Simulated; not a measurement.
Bk2+, configuration [Rn] 5f(up 4.5, down 4.5) (fractional occupations, a model configuration). Calculated with a radial shooting solver on a logarithmic mesh with Libxc functionals: scalar-relativistic Kohn-Sham, LDA (Slater exchange, Perdew-Wang correlation), spin-polarised, spherical densities, finite nucleus; Fermi nuclear charge, rms radius 5.82 fm (estimated from 0.836 A^(1/3) + 0.57 fm).

Normalised radial functions P(r) = r R(r), r in bohr:

r              6p
0.001243   0.0038
0.00193    0.0075
0.002997   0.0148
0.004654   0.0286
0.007226   0.0533
0.01122    0.0926
0.01742    0.1419
0.02705    0.1706
0.042      0.1099
0.06574   -0.0869
0.1021    -0.2334
0.1585     0.0079
0.2461     0.3257
0.3821    -0.0982
0.5933    -0.4589
0.9212     0.3136
1.43       0.9113
2.221      0.5854
3.448      0.1427
5.354      0.0102

6p: eigenvalue -38.118 eV, 4 radial nodes at r = 0.0554, 0.157, 0.359, 0.803 bohr, <r> = 1.67 bohr, 90 % of the charge inside 2.42 bohr.

Run time: the calculation behind this took 0.46 s (wall time) on one thread (processor not recorded).
